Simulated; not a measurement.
C2H9NOSi, SMILES `NCCO[SiH3]`. Charge 0, multiplicity 1.

Cartesian coordinates in Å:
```
N 1.8186 0.9264 0.6909
C 0.4559 1.4192 0.6198
C -0.5017 0.2614 0.4978
O -0.2506 -0.4119 -0.7242
Si -0.9932 -1.8230 -1.1198
H 2.0286 0.4073 -0.1533
H 2.4767 1.6927 0.7431
H 0.2678 2.1093 -0.2178
H 0.2216 1.9560 1.5447
H -0.3523 -0.4236 1.3425
H -1.5362 0.6270 0.5202
H -0.7253 -2.8696 -0.0946
H -0.4413 -2.2322 -2.4319
H -2.4686 -1.6391 -1.2176
```

(1) What are the harmonic wavenumbers in cm⁻¹ at PBE0-D4/def2-TZVP (finite differences of forces, unscaled)? (An estimate is asked.)

(2) Is this a minimum?

(3) Give the ideal-gas thermochemistry at 298.15 K and 1 bar (rigid rotor, harmonic oscillator; point group C1, symmetry number 1).

(4) And at 400, 500, 600, 800 and 1000 K?

Results:

(1) Computed: 39, 102, 157, 185, 263, 330, 484, 711, 713, 783, 858, 917, 936, 940, 958, 977, 1098, 1127, 1162, 1199, 1272, 1345, 1400, 1441, 1491, 1493, 1651, 2203, 2210, 2255, 2976, 3010, 3058, 3074, 3532, 3614.

(2) Yes, all 36 modes are real.

(3) Zero-point energy 298.9 kJ/mol; H(298) − E = 320.9 kJ/mol; entropy 356.6 J/(mol·K), of which translation 165.1, rotation 111.7, vibration 79.8; G(298) − E = 214.6 kJ/mol. Modes under 100 cm⁻¹ are hindered rotations or soft bends, so the harmonic entropy is rough.

(4) 
```tsv
T (K)	H − E (kJ/mol)	S (J/mol/K)	G − E (kJ/mol)
400	333.9	393.9	176.3
500	349.4	428.5	135.2
600	367.3	461.0	90.7
800	408.7	520.3	-7.6
1000	455.7	572.7	-117.0
```

Wall-clock times of runs on this molecule (14 atoms): PBE0-D4/def2-TZVP relaxation, 45 s; PBE0-D4/def2-TZVP vibrational analysis, 3.8 min. They ran on 4 threads of Intel Xeon Platinum 8259CL. The hosts were shared, and the program was a development build.
